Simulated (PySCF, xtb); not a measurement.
Ga(F)2(OH)(SH2) (F2GaH3OS), SMILES S.[Ga]([F])([F])[OH] (of its parts, which are bonded in the computed structure), neutral, multiplicity 1.

xtb with GFN2-xTB at its own geometry gives an orbital gap of 5.44 eV and a dipole moment of 5.24 D.

Geometry optimised at PBE0-D3(BJ)/def2-SVP. One conformer was computed; it need not be the lowest.

What does r2SCAN/def2-TZVP in PySCF give? (An estimate is asked for; the answer gives what the named calculation found.)

gap 5.97 eV (levels -7.54 and -1.57 eV), dipole 3.90 D.
